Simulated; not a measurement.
`C[CH2][GaH][NH2]` + `F/C=C/Br` → `C/C(F)=C/Br` + `[CH3][GaH][NH2]`  (formal exchange of groups at a C–C bond)

Isolated molecules relaxed with PBE0-D4/def2-TZVP; ΔE leaves out vibrations. CCSD(T)/CBS adds triple-zeta CCSD(T) − MP2 to the extrapolated MP2 energy (def2 sets, frozen cores). Double bonds are as drawn, so ΔE can hold a change between cis and trans. DFT in def2-TZVPP. For Br, Ga outer-core shells are correlated without core-valence functions, which leaves a few kJ/mol of doubt a bond. Scalar relativity is left out up to krypton. Each species was taken in one conformer, which may not be the lowest.

```
           species  B2PLYP energy (Eh)
`C[CH2][GaH][NH2]`         -2060.21582
        `F/C=C/Br`         -2750.94566
     `C/C(F)=C/Br`         -2790.24640
 `[CH3][GaH][NH2]`         -2020.93246
```

Work out ΔE.

ΔE = (-2790.24640) + (-2020.93246) − (-2060.21582) − (-2750.94566) = -0.01738 Eh = -0.47 eV. CCSD(T)/CBS gives -0.44 eV.

Largest T1 diagnostic among the species: 0.013.

Wall-clock times of runs on species here (6 to 12 atoms): PBE0-D4/def2-TZVPP single point (4 runs), 2.6 to 3.6 s each; PBE0-D4/def2-TZVP vibrational analysis (3 runs), 92 s to 2.8 min each. They ran on 2 to 4 threads of Arm Neoverse V1 (where recorded). Some hosts were shared, so the times are rough. The program was a development build.
